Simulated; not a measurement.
The numbers below are computed, except where a source is named.
All-electron atom: Tm I in [Kr] 4d10 4f13 5p6 6s2 5f2 (not the ground configuration).

Level of theory: Dirac Kohn-Sham, PBEsol, spin-unpolarised, spherical densities, finite nucleus; open shells fill j = l - 1/2 first; Fermi nuclear charge, rms radius 5.2256 fm (a radial shooting solver on a logarithmic mesh with Libxc functionals).

Energy parts (hartree):
part                       energy
total                 -13571.7482
kinetic                15021.8963
electron-nucleus      -33591.5857
Hartree                 5279.5957
exchange-correlation    -281.6545

Orbitals (lengths in bohr, moments of r in powers of bohr; r(max) is where P^2 peaks):
| orbital | occ. | eigenvalue (hartree) | r(max) | small-component weight |
|---|---|---|---|---|
| 1s1/2 | 2 | -2175.669 | 0.01262 | 6.68e-02 |
| 2s1/2 | 2 | -367.5479 | 0.07210 | 1.50e-02 |
| 2p1/2 | 2 | -350.4577 | 0.05403 | 1.50e-02 |
| 2p3/2 | 4 | -314.4552 | 0.06035 | 1.38e-02 |
| 3s1/2 | 2 | -83.18215 | 0.2036 | 4.84e-03 |
| 3p1/2 | 2 | -75.64569 | 0.1912 | 4.78e-03 |
| 3p3/2 | 4 | -68.04364 | 0.2043 | 4.42e-03 |
| 3d3/2 | 4 | -55.15640 | 0.1610 | 4.31e-03 |
| 3d5/2 | 6 | -53.49392 | 0.1647 | 4.20e-03 |
| 4s1/2 | 2 | -17.01016 | 0.4650 | 1.56e-03 |
| 4p1/2 | 2 | -13.97916 | 0.4667 | 1.47e-03 |
| 4p3/2 | 4 | -12.26537 | 0.4949 | 1.34e-03 |
| 4d3/2 | 4 | -7.27263 | 0.4967 | 1.15e-03 |
| 4d5/2 | 6 | -6.96121 | 0.5058 | 1.12e-03 |
| 5p1/2 | 2 | -1.85850 | 1.172 | 2.68e-04 |
| 5p3/2 | 4 | -1.62189 | 1.253 | 2.36e-04 |
| 4f5/2 | 6 | -0.92119 | 0.4938 | 6.93e-04 |
| 4f7/2 | 7 | -0.87571 | 0.4993 | 6.77e-04 |
| 6s1/2 | 2 | -0.47463 | 2.722 | 5.99e-05 |
| 5f5/2 | 2 | -0.02091 | 8.818 | 4.12e-06 |
| 5f7/2 | 0 | -0.02084 | 8.842 | 4.13e-06 |

The highest occupied level is 5f5/2 at -0.569 eV. Summed over all electrons, <r^2> = 279.8 bohr^2, which gives a Langevin (diamagnetic) susceptibility term of -222 x 10^-6 cm^3/mol.

Run time: the run behind this took 0.17 s on one thread (processor not recorded).
